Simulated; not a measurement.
Results of a calculation; reference values are marked as such.
Polarisability of the francium ion Fr7+, [Hg], at imaginary frequency. Code: a radial shooting solver on a logarithmic mesh with Libxc functionals. Model: scalar-relativistic Kohn-Sham, LDA (Slater exchange, Perdew-Wang correlation), spin-unpolarised, spherical densities, finite nucleus; Fermi nuclear charge, rms radius 5.6951 fm. Response by self-consistent Sternheimer equations with the Hartree and adiabatic LDA kernel, the relativistic mass of each level held fixed and spin-orbit coupling left out.

w (hartree),alpha1(iw) (bohr^3),alpha2(iw) (bohr^5)
0.00266,3.741,5.535
0.0143,3.740,5.534
0.0360,3.737,5.533
0.0697,3.726,5.527
0.118,3.698,5.513
0.186,3.638,5.481
0.280,3.519,5.415
0.413,3.303,5.282
0.605,2.955,5.026
0.892,2.474,4.555
1.35,1.918,3.775
2.12,1.352,2.707
3.59,0.8043,1.582
6.94,0.3441,0.6695
17.5,0.08837,0.1464

Static values: alpha1 = 3.741 bohr^3 (0.5544 angstrom^3; uncoupled 6.673), alpha2 = 5.535 bohr^5, alpha3 = 20.67 bohr^7. C6 = 15.78, C8 = 138.4, triple-dipole C9 = 39.38 atomic units. One-pole (London) frequency 4 C6 / (3 alpha1^2) = 1.503 hartree, against 3.790 for minus the highest occupied eigenvalue.

The run behind this needed 1.1 s (wall time) on one thread (processor not recorded).
